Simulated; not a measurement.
Relaxation of a periodic cell of 15 atoms, HPt4CS8O (surface 1T-PtS2 monolayer, adsorbate HCO), to a largest force component of 0.08 eV/Å in at most 25 steps.

Level of theory: DFT PBE-D3(BJ), scalar-relativistic, plane waves, PAW. Settings: accuracy low, cutoff 420 eV, k mesh 2x2x1, fermi-dirac smearing 0.02 eV, spin collinear.

```xyz
15
Lattice="7.1400 0.0000 0.0000 -3.5700 6.1834 0.0000 0.0000 0.0000 14.9000" Properties=species:S:1:pos:R:3
Pt 0.000 0.000 2.450
S 1.785 1.031 3.900
S 0.000 2.061 1.000
Pt -1.785 3.092 2.450
S 0.000 4.122 3.900
S -1.785 5.153 1.000
Pt 3.570 0.000 2.450
S 5.355 1.031 3.900
S 3.570 2.061 1.000
Pt 1.785 3.092 2.450
S 3.570 4.122 3.900
S 1.785 5.153 1.000
C 1.803 1.053 5.750
H 0.860 0.946 6.300
O 2.549 1.138 6.700
```

Problem. Where does it end, and by what steps?

Solution. The forces met the threshold. Limits of this set-up: coarse k mesh, slab without dipole correction, a typed lattice constant that wasn't relaxed here, low accuracy level. After 16 steps the energy has fallen by 3.066 eV; O15 moved furthest, 1.01 Å.

| step | energy less start (eV) | largest force component (eV/Å) | accepted |
| --- | --- | --- | --- |
| 0 | 0.0000 | 2.684 | yes |
| 1 | -2.2854 | 2.742 | yes |
| 2 | -2.7529 | 1.808 | yes |
| 3 | -2.8399 | 1.448 | yes |
| 4 | -2.9698 | 0.658 | yes |
| 5 | -2.9993 | 0.700 | yes |
| 6 | -2.9840 | 0.752 | no |
| 7 | -3.0101 | 0.603 | yes |
| 8 | -3.0218 | 0.260 | yes |
| 9 | -3.0290 | 0.229 | yes |
| 10 | -3.0407 | 0.536 | yes |
| 11 | -3.0452 | 0.962 | yes |
| 12 | -3.0538 | 0.470 | yes |
| 13 | -3.0591 | 0.316 | yes |
| 14 | -3.0518 | 0.346 | no |
| 15 | -3.0629 | 0.143 | yes |
| 16 | -3.0655 | 0.042 | yes |

```xyz
15
Lattice="7.1400 0.0000 0.0000 -3.5700 6.1834 0.0000 0.0000 0.0000 14.9000" Properties=species:S:1:pos:R:3
Pt 0.010 0.153 2.561
S 1.782 1.064 3.799
S 0.034 2.229 1.317
Pt -1.746 3.259 2.556
S 0.059 4.284 3.763
S -1.752 5.309 1.325
Pt 3.609 0.173 2.570
S 5.390 1.211 3.795
S 3.591 2.244 1.328
Pt 1.818 3.339 2.489
S 3.605 4.295 3.786
S 1.814 5.492 1.259
C 1.656 0.408 5.534
H 0.586 0.353 5.823
O 2.606 0.243 6.244
```

Whether the end is a true minimum wasn't checked by a vibrational analysis.

Time of the run: 3.2 min on 2 threads of Intel(R) Xeon(R) Platinum 8488C (Sapphire Rapids), on a shared host, peak memory 1.3 GiB.
